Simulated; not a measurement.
Np LX, configuration [Ar] 3d10 4s2 4p4. All-electron calculation, Dirac Kohn-Sham, BLYP, spin-unpolarised, spherical densities, finite nucleus; open shells fill j = l - 1/2 first; Fermi nuclear charge, rms radius 5.7436 fm. Program: a radial shooting solver on a logarithmic mesh with Libxc functionals.

Spin-orbit splittings of the eigenvalues, e(l+1/2) - e(l-1/2), with zeta = 2 splitting/(2l+1) and mean radii in bohr:

[
 {"shell": "2p", "occ.": "6", "splitting (eV)": "4051", "zeta (eV)": "2701", "<r> j=l-1/2": "0.04487", "<r> j=l+1/2": "0.05519"},
 {"shell": "3p", "occ.": "6", "splitting (eV)": "971.7", "zeta (eV)": "647.8", "<r> j=l-1/2": "0.1337", "<r> j=l+1/2": "0.1511"},
 {"shell": "3d", "occ.": "10", "splitting (eV)": "199.1", "zeta (eV)": "79.63", "<r> j=l-1/2": "0.1298", "<r> j=l+1/2": "0.1350"},
 {"shell": "4p", "occ.": "4", "splitting (eV)": "333.2", "zeta (eV)": "222.1", "<r> j=l-1/2": "0.2787", "<r> j=l+1/2": "0.3036"},
 {"shell": "4d", "occ.": "0", "splitting (eV)": "69.10", "zeta (eV)": "27.64", "<r> j=l-1/2": "0.2892", "<r> j=l+1/2": "0.2959"}
]

The calculation behind this took 0.1 s (wall time) on one thread (processor not recorded).
